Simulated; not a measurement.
Reactions of CH8BGeN (`B[N](C)[GeH3]`).

Calculated with an electronic-structure code (gas phase, PBE0-D4/def2-TZVP geometries, no zero-point term in ΔE). CBS: MP2 limit from def2 TZ/QZ plus the TZ coupled-cluster correction, frozen cores. This one scheme is used for every species. Functionals use def2-TZVPP. No spin–orbit coupling; open shells (•) take unrestricted orbitals. For Br, Ge outer-core shells are correlated without core-valence functions, which leaves a few kJ/mol of doubt a bond. Scalar relativity is left out up to krypton. One conformer a species, not always the lowest.

```csv
reaction,ωB97X-V (kcal/mol),ωB97M-V (kcal/mol)
`B[N](C)[GeH3]` → `[CH3]`• + `B[N][GeH3]`•,92.3,92.3
`B[N](C)[GeH3]` → `B[CH2][GeH2][NH2]`,15.3,14.5
`B[N](C)[GeH3]` → `BNC` + `[GeH2]`,40.8,37.3
`B[N](C)[GeH3]` → `CN[BH][GeH3]`,0.8,0.6
`B[N](C)[GeH3]` + `[SiH3]N[SiH3]` → `B[SiH2]N[SiH3]` + `C[NH][GeH3]`,42.7,44.5
`B[N](C)[GeH3]` + HBr → `[GeH3][Br]` + `BNC`,-20.3,-20.4
`B[N](C)[GeH3]` + `[F][GeH2][SiH3]` → `[CH3][GeH]([F])[SiH3]` + `B[NH][GeH3]`,-16.4,-17.0
`B[N](C)[GeH3]` → `[GeH3]`• + `B[N]C`•,89.7,88.2
`B[N](C)[GeH3]` + `BC(C)[SiH2]S` → `B[CH](C)[GeH3]` + `BN(C)[SiH2]S`,-6.8,-7.5
`B[N](C)[GeH3]` + `CB(F)C(N)F` → `N[CH](F)[GeH3]` + `BN(C)B(C)F`,-16.8,-17.5
```

(1) Give the CCSD(T)/CBS values in the same order. (Estimate.)

Largest T1 diagnostic: 0.024, for `B[N]C`•.

Results:

(1) Computed: 94.0, 14.0, 40.4, 0.6, 43.9, -18.7, -17.2, 93.4, -8.0, -17.5 kcal/mol.

Wall-clock times of runs on species here (2 to 14 atoms): PBE0-D4/def2-TZVPP single point (23 runs), 0.35 to 4.4 s each on 2 to 4 threads; PBE0-D4/def2-TZVP vibrational analysis (17 runs), 3 s to 4.3 min each on 2 to 4 threads, plus one NVIDIA H100 GPU for one of the runs. They ran on various AMD EPYC, Arm Neoverse and Intel Xeon processors (where recorded). Some hosts and some GPUs were shared, and the program was a development build.
